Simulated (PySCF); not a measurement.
Input for PySCF:
```python
from pyscf import gto, scf, dft, tdscf

mol = gto.Mole()
mol.atom = '''
    C    -1.022296    0.027069   -0.039868
    Cl    0.548249   -0.014517    0.021381
    H    -1.568246    0.979122   -0.066484
    H    -1.618203   -0.894749   -0.057783
'''
mol.basis = 'def2-svpd'
mol.charge = 1
mol.spin = 0
mol.verbose = 3
mol.build()

mf = dft.RKS(mol)
mf.xc = 'm062x'
mf.kernel()
td = mf.TDA()
td.nstates = 5
td.kernel()
td.analyze()
```

Question: Estimate the nuclear repulsion energy that PySCF with M062X/def2-SVPD, TDA returns for this input.

Answer: 48.0859 Eh

Question: What HOMO energy does M062X/def2-SVPD, TDA give?

Answer: -18.23 eV

Question: What number of basis functions does M062X/def2-SVPD, TDA give?

Answer: 63

Question: Roughly what does it cost on one core?

Answer: roughly 60 core-seconds.
